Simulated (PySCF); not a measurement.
The gradient vanishes at this geometry of [GeH2]+ (point group C2v).

```xyz
3

Ge     0.0000     0.0000     0.5218
H     -0.0262    -1.3681    -0.2611
H      0.0262     1.3681    -0.2611
```
Charge +1, spin multiplicity 2.

Is this stationary point a minimum or a saddle point for PBE-D3(BJ)/def2-SVP, unrestricted, density fitting as run in PySCF? Give the evidence from the Hessian.

Minimum. Harmonic wavenumbers (cm⁻¹): 794, 1903, 2007. Grid noise in these wavenumbers is a few cm⁻¹. At this point <S²> = 0.75.
